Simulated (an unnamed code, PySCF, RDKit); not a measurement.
Noncovalent pair: H2O (SMILES O) (first 3 atoms) with CHF3 (SMILES FC(F)F); geometry from B3LYP-D3(BJ)/def2-TZVP, rigid monomers moved along the line of their centres of mass till O1···H8 is 3.93 Å.
(charge 0, multiplicity 1):
```xyz
8

O      0.2083    -0.0571     0.0333
H      0.3308     0.7735    -0.4386
H      0.6940    -0.7178    -0.4716
F      0.6354     1.1283     5.4159
C      0.2439    -0.1020     5.0384
F     -0.8794    -0.4057     5.7103
F      1.1992    -0.9736     5.4087
H      0.0837    -0.1409     3.9619
```

Interaction energies are E(AB) − E(A) − E(B) at the monomers' geometry in the complex; basis-set methods are counterpoise corrected. Rows marked so take none.

Rows in 6-311+G** carry no dispersion term and start afresh at each structure.

The values were computed with the unnamed code with Gaussian orbitals; PySCF for 6-311+G** rows, the dispersion terms; RDKit for the force fields.

Task: Predict the interaction energy from PBE0-D3(BJ)/def2-TZVPPD.

Result: -46 meV

Task: Give the interaction energy at the level B3LYP/6-311+G** (no counterpoise).

Result: -52 meV

Task: What is the computed interaction energy (MMFF94)?

Result: -60 meV
